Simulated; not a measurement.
Values are calculated unless marked as measured or tabulated.
Pr V, 55 electrons, occupied as [Xe] 4f1 (the NIST ground configuration). Level of theory: scalar-relativistic Kohn-Sham, TASK exchange with Perdew-Wang LDA correlation, spin-polarised, spherical densities, finite nucleus; open shells are filled with parallel spins first (spin-orbit coupling, left out, can overturn this in heavy ions); meta-GGA in the generalised Kohn-Sham scheme; Fermi nuclear charge, rms radius 4.8919 fm (a radial shooting solver on a logarithmic mesh with Libxc functionals).

Local quantities along the radius. ELF = 1/(1 + alpha^2) is the electron localisation function; alpha = (tau - tau_W)/tau_unif compares the Pauli kinetic energy density with that of the uniform gas (summed over spins); s = |grad rho|/(2 (3 pi^2)^(1/3) rho^(4/3)) is the reduced gradient. tau is taken from the large components.

| r (bohr) | ELF | alpha | s |
|---|---|---|---|
| 0.00169 | 0.999 | 0.02520 | 0.6502 |
| 0.002236 | 0.999 | 0.02707 | 0.5954 |
| 0.002935 | 0.999 | 0.03012 | 0.5602 |
| 0.003883 | 0.999 | 0.03524 | 0.5400 |
| 0.005097 | 0.998 | 0.04346 | 0.5349 |
| 0.006744 | 0.997 | 0.05802 | 0.5445 |
| 0.008852 | 0.993 | 0.08393 | 0.5695 |
| 0.01171 | 0.982 | 0.1373 | 0.6125 |
| 0.01537 | 0.941 | 0.2502 | 0.6685 |
| 0.02034 | 0.790 | 0.5163 | 0.7198 |
| 0.0267 | 0.489 | 1.022 | 0.6924 |
| 0.03533 | 0.324 | 1.445 | 0.4978 |
| 0.04637 | 0.448 | 1.111 | 0.3043 |
| 0.06135 | 0.690 | 0.6710 | 0.3046 |
| 0.08053 | 0.735 | 0.6008 | 0.4200 |
| 0.1066 | 0.504 | 0.9927 | 0.5025 |
| 0.1399 | 0.336 | 1.405 | 0.3292 |
| 0.1851 | 0.597 | 0.8221 | 0.2248 |
| 0.2429 | 0.756 | 0.5674 | 0.4083 |
| 0.3214 | 0.463 | 1.078 | 0.6668 |
| 0.4218 | 0.224 | 1.860 | 0.3126 |
| 0.5582 | 0.701 | 0.6533 | 0.2392 |
| 0.7326 | 0.694 | 0.6637 | 0.5327 |
| 0.9694 | 0.317 | 1.467 | 0.6968 |
| 1.272 | 0.447 | 1.113 | 0.4769 |
| 1.684 | 0.792 | 0.5118 | 0.7377 |
| 2.21 | 0.712 | 0.6366 | 1.541 |
| 2.924 | 0.214 | 1.914 | 4.010 |
| 3.838 | 0.007 | 11.91 | 13.22 |
| 5.078 | 0.000 | 185.4 | 68.13 |

On this mesh the ELF has minima near r = 0.035, 0.14, 0.42, 1.1 bohr, which separate the shells, and maxima near 0.070 (0.74), 0.24 (0.76), 0.64 (0.76), 1.9 (0.80).

Self-consistent cycle (total energy in hartree, residual of the potential): 1: -9224.060802, 1e+01; 2: -9230.707504, 6e+00; 3: -9233.355787, 1e+00; 4: -9233.510745, 2e-01; 5: -9233.516090, 2e-02; 6: -9233.517573, 6e-03; 7: -9233.517580, 3e-03; 8: -9233.517576, 2e-03; 9: -9233.517573, 4e-04; 10: -9233.517561, 1e-04; 11: -9233.517561, 4e-05; 12: -9233.517561, 1e-05; 13: -9233.517561, 1e-05; 14: -9233.517561, 1e-05; 15: -9233.517562, 6e-07.

Timing: the calculation behind this took 0.6 s (wall time) on one thread of Intel Xeon Platinum 8259CL. The host was shared with other jobs, which can slow a run.
